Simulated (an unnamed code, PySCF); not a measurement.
Molecule: NO$_{2}$ (charge 0, doublet). 
Coordinates optimised at B3LYP-D3(BJ)/def2-TZVP (unnamed code):
SMILES: [O][N][O]
```xyz
3

N     -0.0002     0.0281    -0.3196
O      1.0977    -0.0235     0.1382
O     -1.0975    -0.0011     0.1415
```
Charge 0, spin multiplicity 2.

Wanted: vertical ionisation energy (to the singlet state of charge +1; each state is the SCF solution reached for its spin; for the singlet the Hartree-Fock reference is unstable and T1 is 0.027), in eV. Frozen core in correlated methods unless marked; unrestricted references for open shells; no spin-orbit coupling. Non-relativistic. CBS marks a two-point X^-3 extrapolation of the correlation energy; Hartree-Fock from the larger set. [CCSD(T)-MP2]/basis is that difference in the basis named.

```json
[
 {"level": "HF/aug-cc-pVDZ", "program": "unnamed code", "vertical ionisation energy (eV)": "12.26", "minus last row": "1.08"},
 {"level": "BHLYP/def2-TZVPD", "program": "unnamed code", "vertical ionisation energy (eV)": "12.12", "minus last row": "0.94"},
 {"level": "wB97M-V/def2-TZVPD", "program": "unnamed code", "vertical ionisation energy (eV)": "11.53", "minus last row": "0.35"},
 {"level": "wB97X-V/def2-TZVPD", "program": "unnamed code", "vertical ionisation energy (eV)": "11.63", "minus last row": "0.45"},
 {"level": "MP2/aug-cc-pVDZ", "program": "unnamed code", "vertical ionisation energy (eV)": "10.36", "minus last row": "-0.82"},
 {"level": "RI-MP2/CBS(aug-cc-pVTZ,aug-cc-pVQZ)", "program": "unnamed code", "vertical ionisation energy (eV)": "10.60", "minus last row": "-0.58"},
 {"level": "RI-MP2/CBS(aug-cc-pVTZ,aug-cc-pVQZ)+[CCSD(T)-MP2]/aug-cc-pVTZ", "program": "unnamed code", "vertical ionisation energy (eV)": "11.18", "minus last row": "0.00"}
]
```

For comparison, minus the highest occupied orbital energy (PySCF): 13.58 eV at HF/def2-TZVPD, 7.37 eV at TPSSh/def2-TZVPD, 9.06 eV at MN15/def2-TZVPD.
